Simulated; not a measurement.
Isolated molecules relaxed with PBE0-D4/def2-TZVP; ΔE leaves out vibrations. CBS: MP2 limit from def2 TZ/QZ plus the TZ coupled-cluster correction, frozen cores. DFT in def2-TZVPP. HSE06 is defined as in plane-wave codes. def2 core potentials past Kr. For Ga, I, Se outer-core shells are correlated without core-valence functions, which leaves a few kJ/mol of doubt a bond. Scalar relativity is left out up to krypton. Each species was taken in one conformer, which may not be the lowest.

Consider the formal exchange of groups at a Ga–Se bond: `[Cl][Ga]([Cl])[SeH]` + `IC1CO1` → `[Cl][Ga]([Cl])[I]` + `[SeH]C1CO1`.

CCSD(T)/CBS gives -15.0 kJ/mol.

**Question.** Another level gave -17.5 kJ/mol. Which?
A. BLYP-D4/def2-TZVPP
B. HF/def2-TZVPP
C. BHLYP-D4/def2-TZVPP
D. HSE06-D4/def2-TZVPP

**Answer.** D. HSE06-D4 -17.5, BLYP-D4 -11.1, BHLYP-D4 -22.3, HF/def2-TZVPP -30.1 kJ/mol.

**Question.** What do rigid-rotor, harmonic-oscillator terms from PBE0-D4/def2-TZVP frequencies (298.15 K, 1 bar) make of the CCSD(T)/CBS value? (Estimate.)

**Answer.** The calculation gave: ΔZPE = +0.3 kJ/mol, ΔH = -14.3 kJ/mol, ΔS = -1 J/(mol·K), ΔG = -14.0 kJ/mol.

Largest T1 diagnostic among the species: 0.011.

At CCSD(T), def2-SVP lies −8.0 kJ/mol from the extrapolated value and def2-TZVPP −2.8 kJ/mol. Leaving LDA and LC-ωPBE aside and taking each functional with its dispersion term where it has one, the values spread over 11.2 kJ/mol, from BHLYP-D4 to BLYP-D4.

CCSD(T)/CBS has its own doubt, a few kJ/mol and more with outer-core shells, so smaller differences from it don't rank the levels.

Wall-clock times of runs on species here (4 to 8 atoms): BLYP-D4/def2-TZVPP single point (4 runs), 0.7 to 2.5 s each; PBE0-D4/def2-TZVPP single point (4 runs), 1.4 to 3.4 s each; PBE0-D4/def2-TZVP relaxation (4 runs), 9 to 31 s each; PBE0-D4/def2-TZVP vibrational analysis (4 runs), 21 s to 2 min each. They ran on 2 to 4 threads of various AMD EPYC, Arm Neoverse and Intel Xeon processors. The hosts were shared with other jobs. The program was a development build.
